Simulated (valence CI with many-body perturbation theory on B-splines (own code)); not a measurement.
E1 transitions of Ts CXII

Method: configuration interaction combined with many-body perturbation theory (CI+MBPT): four valence electrons over a frozen Dirac-Fock core [He], a basis of 11 s, 11 p, 9 d, 7 f, 5 g, 2 h, 1 i functions for each j, with the one-electron correlation potential Σ1, the two-electron term Σ2, the three-electron term Σ3, Breit, model QED; selected CI, second order for the rest (own B-spline code, finite nucleus).

No measured spectrum was set against this ion. As an estimate, large intervals hold to a few tenths of a per cent, small ones and those within an open d or f shell to about a per cent. Among the levels kept, up to 300 cm⁻¹ of a level comes from second order outside the variational space, and about a tenth of that is noise between levels of different J, which matters for small intervals. The start configuration was taken from a lighter ion of the sequence.

Lines 1 to 50 of 236 in falling wavelength, among levels below 385290 × 10³ cm⁻¹, chosen from the strongest by gf and those to the six lowest levels. Wavelengths and rates use the calculated energies. Electric multipoles are in the length gauge, E1 and E2 with the static RPA response of the core. Weak lines are less certain than strong ones. Lines between different terms over intervals too small for the method are left out, as are lines whose strength nearly cancels. The highest levels of a list are the least certain.

Levels are named by their leading jj configuration (3d3/2^4 stands for four electrons in 3d with j = 3/2), which in mixed levels can hold well under half, so a name can repeat and another be missing. Letters in brackets count levels of one name in rising energy.

```
λ vac (nm)                       Upper                   Lower   A (s⁻¹)  S (a.u.) with core polarisation  S without
     56.81      (2s 2p1/2^2 4p1/2) J=1     (2s 2p1/2^2 4s) J=0  3.29e+07                         8.92e-03   8.92e-03
     42.31      (2s 2p1/2^2 3p1/2) J=1     (2s 2p1/2^2 3s) J=0  1.71e+07                         1.92e-03   1.92e-03
     30.29      (2s^2 2p1/2 4p1/2) J=1     (2s^2 2p1/2 4s) J=1  4.36e+08                         1.79e-02   1.79e-02
     28.07      (2s^2 2p1/2 4p1/2) J=1     (2s^2 2p1/2 4s) J=0  2.75e+08                         8.99e-03   8.99e-03
     25.82      (2s 2p1/2^2 4p1/2) J=0     (2s 2p1/2^2 4s) J=1  1.08e+09                         9.13e-03   9.13e-03
     24.76      (2s 2p1/2^2 4p1/2) J=1     (2s 2p1/2^2 4s) J=1  8.18e+08                         1.84e-02   1.84e-02
     15.10      (2s^2 2p1/2 4p1/2) J=0     (2s^2 2p1/2 4s) J=1  5.48e+09                         9.31e-03   9.31e-03
     12.85      (2s 2p1/2^2 3d3/2) J=2  (2s 2p1/2^2 3p3/2) J=1  4.36e+07                         2.28e-04   2.29e-04
     12.62      (2s 2p1/2^2 3d3/2) J=1  (2s 2p1/2^2 3p3/2) J=1  3.86e+08                         1.15e-03   1.15e-03
     11.25      (2s^2 2p1/2 3d3/2) J=2  (2s^2 2p1/2 3p3/2) J=1  6.49e+07                         2.28e-04   2.28e-04
     11.19      (2s^2 2p1/2 3p1/2) J=1     (2s^2 2p1/2 3s) J=1  2.13e+09                         4.43e-03   4.43e-03
     11.17      (2s^2 2p1/2 3p1/2) J=1     (2s^2 2p1/2 3s) J=0  1.08e+09                         2.23e-03   2.23e-03
     10.78      (2s^2 2p1/2 3d3/2) J=2  (2s^2 2p1/2 3p3/2) J=2  6.31e+08                         1.95e-03   1.95e-03
     10.63      (2s 2p1/2^2 3d3/2) J=2  (2s 2p1/2^2 3p3/2) J=2  6.95e+08                         2.06e-03   2.06e-03
     10.47      (2s 2p1/2^2 3d3/2) J=1  (2s 2p1/2^2 3p3/2) J=2  1.26e+08                         2.15e-04   2.15e-04
     9.228      (2s^2 2p1/2 3d3/2) J=1  (2s^2 2p1/2 3p3/2) J=1  9.04e+08                         1.05e-03   1.05e-03
     8.946      (2s 2p1/2^2 3p1/2) J=1     (2s 2p1/2^2 3s) J=1  4.61e+09                         4.89e-03   4.89e-03
     8.910      (2s^2 2p1/2 3d3/2) J=1  (2s^2 2p1/2 3p3/2) J=2  1.52e+08                         1.60e-04   1.60e-04
     8.139      (2s 2p1/2^2 3p1/2) J=0     (2s 2p1/2^2 3s) J=1  8.91e+09                         2.37e-03   2.37e-03
     4.922      (2s^2 2p1/2 3p1/2) J=0     (2s^2 2p1/2 3s) J=1  4.53e+10                         2.67e-03   2.67e-03
     4.358  (2s 2p1/2 2p3/2^2) J=2 [a]      (2s^2 2p3/2^2) J=2  1.11e+09                         2.27e-04   2.27e-04
     3.962      (2s 2p1/2 2p3/2^2) J=3      (2s^2 2p3/2^2) J=2  4.57e+09                         9.82e-04   9.83e-04
     3.821      (2s 2p1/2^2 3p1/2) J=1  (2s^2 2p1/2 3p1/2) J=0  6.85e+09                         5.66e-04   5.67e-04
     3.534         (2p1/2 2p3/2^3) J=1        (2s 2p3/2^3) J=1  2.17e+09                         1.42e-04   1.42e-04
     3.483         (2p1/2 2p3/2^3) J=2        (2s 2p3/2^3) J=1  6.80e+09                         7.09e-04   7.10e-04
     3.106      (2s 2p1/2^2 4p1/2) J=1  (2s^2 2p1/2 4p1/2) J=0  7.00e+09                         3.11e-04   3.11e-04
     3.094  (2s 2p1/2 2p3/2^2) J=1 [a]      (2s^2 2p3/2^2) J=0  6.73e+09                         2.95e-04   2.95e-04
     3.079  (2s 2p1/2 2p3/2^2) J=1 [b]      (2s^2 2p3/2^2) J=0  2.84e+09                         1.23e-04   1.23e-04
     2.966      (2s 2p1/2^2 3d3/2) J=2  (2s^2 2p1/2 3d3/2) J=1  1.05e+10                         6.76e-04   6.77e-04
     2.953      (2s 2p1/2^2 3d3/2) J=1  (2s^2 2p1/2 3d3/2) J=1  2.09e+09                         7.98e-05   8.00e-05
     2.920      (2s 2p1/2^2 3d5/2) J=3  (2s^2 2p1/2 3d5/2) J=2  1.58e+10                         1.36e-03   1.36e-03
     2.919      (2s 2p1/2^2 3d5/2) J=3  (2s^2 2p1/2 3d5/2) J=3  9.89e+09                         8.50e-04   8.51e-04
     2.875         (2s 2p1/2^2 4s) J=1     (2s^2 2p1/2 4s) J=1  1.35e+10                         4.76e-04   4.77e-04
     2.854         (2s 2p1/2^2 4s) J=1     (2s^2 2p1/2 4s) J=0  3.06e+09                         1.05e-04   1.05e-04
     2.845      (2s 2p1/2^2 3p3/2) J=2  (2s^2 2p1/2 3p3/2) J=1  9.80e+09                         5.57e-04   5.58e-04
     2.832         (2s 2p1/2^2 3s) J=1     (2s^2 2p1/2 3s) J=1  1.51e+10                         5.09e-04   5.09e-04
     2.831         (2s 2p1/2^2 3s) J=1     (2s^2 2p1/2 3s) J=0  3.48e+09                         1.17e-04   1.17e-04
     2.829      (2s 2p1/2^2 4p1/2) J=0  (2s^2 2p1/2 4p1/2) J=1  3.79e+10                         4.24e-04   4.24e-04
     2.816      (2s 2p1/2^2 4p1/2) J=1  (2s^2 2p1/2 4p1/2) J=1  1.50e+10                         4.95e-04   4.95e-04
     2.814      (2s 2p1/2^2 3p3/2) J=2  (2s^2 2p1/2 3p3/2) J=2  1.17e+10                         6.42e-04   6.43e-04
     2.804      (2s 2p1/2^2 3d3/2) J=2  (2s^2 2p1/2 3d3/2) J=2  1.18e+10                         6.44e-04   6.45e-04
     2.792      (2s 2p1/2^2 3d3/2) J=1  (2s^2 2p1/2 3d3/2) J=2  2.27e+10                         7.33e-04   7.34e-04
     2.757      (2s 2p1/2^2 3d5/2) J=2  (2s^2 2p1/2 3d5/2) J=2  4.86e+09                         2.51e-04   2.51e-04
     2.756      (2s 2p1/2^2 3d5/2) J=2  (2s^2 2p1/2 3d5/2) J=3  2.28e+10                         1.18e-03   1.18e-03
     2.719      (2s 2p1/2^2 3p3/2) J=1  (2s^2 2p1/2 3p3/2) J=1  5.68e+09                         1.69e-04   1.69e-04
     2.702      (2s 2p1/2^2 2p3/2) J=2  (2s^2 2p1/2 2p3/2) J=2  1.41e+10                         6.88e-04   6.89e-04
     2.698         (2s 2p1/2^2 4s) J=0     (2s^2 2p1/2 4s) J=1  1.91e+10                         1.85e-04   1.86e-04
     2.691      (2s 2p1/2^2 3p3/2) J=1  (2s^2 2p1/2 3p3/2) J=2  2.44e+10                         7.05e-04   7.06e-04
     2.671      (2s 2p1/2^2 2p3/2) J=2  (2s^2 2p1/2 2p3/2) J=1  1.50e+10                         7.05e-04   7.06e-04
     2.663      (2s 2p1/2^2 3p1/2) J=1  (2s^2 2p1/2 3p1/2) J=1  1.89e+10                         5.30e-04   5.31e-04
```

Cost: the calculation behind this needed 2.4 min of wall time on one thread of Arm Neoverse V2. The host was shared, so the time is rough.
